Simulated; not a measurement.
System: OsO2, charge 0, multiplicity 3. The spin state was set by rule; other spins were not relaxed. SMILES: [O]=[Os]=[O]
Structure (B3LYP-D3(BJ)/def2-TZVP minimum search):
```xyz
3

Os     0.0719    -0.0494     0.0786
O      0.8608     0.4532    -1.3355
O     -1.5436     0.0165     0.5889
```
Charge 0, spin multiplicity 3.

Property: vertical singlet-triplet gap (E(singlet) - E(triplet); the singlet is one closed-shell determinant, which may describe it poorly; each state is the SCF solution reached for its spin; for the singlet T1 is 0.070 and the Hartree-Fock reference is unstable in def2-SVPD but stable in def2-TZVPPD; for the triplet the Hartree-Fock reference is unstable and T1 is 0.049), in kJ/mol. The two CCSD rows may rest on different singlet solutions, so their difference should not be read as a basis-set effect alone. Valence correlation only, unless marked. Open shells are spin-unrestricted. No spin-orbit coupling. The frozen core is the preceding noble-gas configuration, with the filled d and f shells of earlier blocks. In def2 rows, elements after Kr have scalar-relativistic effective core potentials. 

```
level               program  vertical singlet-triplet gap (kJ/mol)
------------------  -------  -------------------------------------
r2SCAN/def2-TZVPD   unnamed                                   90.0
PBE0/def2-TZVPD     unnamed                             (withheld)
wB97X-V/def2-TZVPD  unnamed                                   65.2
CCSD/def2-SVPD      unnamed                                  128.0
CCSD/def2-TZVPPD    unnamed                                   79.2
```

**Question.** What belongs in the gaps?

**Answer.** 
- PBE0/def2-TZVPD, vertical singlet-triplet gap (kJ/mol): 82.0
